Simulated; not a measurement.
Tl, 81 electrons, occupied as [Hg] 6p1.

All-electron calculation, scalar-relativistic Kohn-Sham, BP86, spin-polarised, spherical densities, point nucleus; open shells are filled with parallel spins first (spin-orbit coupling, left out, can overturn this in heavy ions). Program: a radial shooting solver on a logarithmic mesh with Libxc functionals.

Energy parts (hartree):
| part | energy |
|---|---|
| total | -20248.2381 |
| kinetic | 22814.7113 |
| electron-nucleus | -50503.6205 |
| Hartree | 7821.2652 |
| exchange-correlation | -380.5941 |

Orbitals (lengths in bohr, moments of r in powers of bohr; r(90%) holds 90 % of the orbital's charge):
1s up: occ. 1; eigenvalue (hartree) -3147.535; r(90%) 0.0299
1s down: occ. 1; eigenvalue (hartree) -3147.535; r(90%) 0.0299
2s up: occ. 1; eigenvalue (hartree) -560.3964; r(90%) 0.107
2s down: occ. 1; eigenvalue (hartree) -560.3964; r(90%) 0.107
2p up: occ. 3; eigenvalue (hartree) -481.9019; r(90%) 0.102
2p down: occ. 3; eigenvalue (hartree) -481.9018; r(90%) 0.102
3s up: occ. 1; eigenvalue (hartree) -133.7671; r(90%) 0.260
3s down: occ. 1; eigenvalue (hartree) -133.7670; r(90%) 0.260
3p up: occ. 3; eigenvalue (hartree) -111.1800; r(90%) 0.268
3p down: occ. 3; eigenvalue (hartree) -111.1798; r(90%) 0.268
3d up: occ. 5; eigenvalue (hartree) -87.79945; r(90%) 0.252
3d down: occ. 5; eigenvalue (hartree) -87.79936; r(90%) 0.252
4s up: occ. 1; eigenvalue (hartree) -29.85707; r(90%) 0.561
4s down: occ. 1; eigenvalue (hartree) -29.85690; r(90%) 0.561
4p up: occ. 3; eigenvalue (hartree) -22.45498; r(90%) 0.605
4p down: occ. 3; eigenvalue (hartree) -22.45480; r(90%) 0.605
4d up: occ. 5; eigenvalue (hartree) -13.78535; r(90%) 0.655
4d down: occ. 5; eigenvalue (hartree) -13.78514; r(90%) 0.655
4f up: occ. 7; eigenvalue (hartree) -4.19441; r(90%) 0.745
4f down: occ. 7; eigenvalue (hartree) -4.19416; r(90%) 0.745
5s up: occ. 1; eigenvalue (hartree) -4.81855; r(90%) 1.25
5s down: occ. 1; eigenvalue (hartree) -4.81819; r(90%) 1.25
5p up: occ. 3; eigenvalue (hartree) -2.79901; r(90%) 1.46
5p down: occ. 3; eigenvalue (hartree) -2.79869; r(90%) 1.46
5d up: occ. 5; eigenvalue (hartree) -0.57188; r(90%) 2.15
5d down: occ. 5; eigenvalue (hartree) -0.56882; r(90%) 2.13
6s up: occ. 1; eigenvalue (hartree) -0.36335; r(90%) 3.70
6s down: occ. 1; eigenvalue (hartree) -0.34610; r(90%) 3.66
6p up: occ. 1; eigenvalue (hartree) -0.10123; r(90%) 5.81
6p down: occ. 0; eigenvalue (hartree) -0.07940; r(90%) 6.08

The highest occupied level is 6p up at -2.755 eV. Summed over all electrons, <r^2> = 70.06 bohr^2, which gives a Langevin (diamagnetic) susceptibility term of -55.5 x 10^-6 cm^3/mol. For comparison, the ionisation energy in NIST's Atomic Spectra Database is 6.108 eV (measured). In exact Kohn-Sham theory the highest level is minus the ionisation energy, but local and semilocal functionals leave it too shallow, through self-interaction and a potential that decays too fast; potentials with the right tail come closer. The density falls to 0.001 e/bohr^3 at r = 4.59 bohr.

Cost: the calculation behind this needed 0.34 s of wall time on one thread (processor not recorded).
